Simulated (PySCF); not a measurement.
CH₃BeCl, SMILES [CH3][Be][Cl]. Atoms are numbered in the order given.

```xyz
6

Be     0.0000     0.0000     0.4862
Cl     0.0000     0.0000    -1.3294
C      0.0000     0.0000     2.1587
H      0.8794    -0.5077     2.5679
H     -0.8794    -0.5077     2.5679
H      0.0000     1.0154     2.5679
```

Geometry optimised at r2SCAN-D4/def2-TZVP.

Calculation: M06-2X/def2-TZVPD (PySCF).

Mulliken values depend strongly on the basis, most of all with diffuse functions as here. ESP charges are fitted to the potential on shells at 1.4 to 2.0 van der Waals radii. Atomic charges (e):

| atom | IAO | Mulliken | ESP fit | meta-Löwdin |
|---|---|---|---|---|
| Be1 | (withheld) | 0.24 | 0.52 | 1.28 |
| Cl2 | (withheld) | -0.17 | -0.29 | -0.69 |
| C3 | (withheld) | -0.42 | -0.62 | -0.96 |
| H4 | (withheld) | 0.12 | 0.13 | 0.12 |
| H5 | (withheld) | 0.12 | 0.13 | 0.12 |
| H6 | (withheld) | 0.12 | 0.13 | 0.12 |

Q: Fill in the missing entries. (An estimate is asked for; the answer gives what the named calculation found.)

A: 
- Be1, IAO: 1.44
- Cl2, IAO: -0.77
- C3, IAO: -1.12
- H4, IAO: 0.15
- H5, IAO: 0.15
- H6, IAO: 0.15
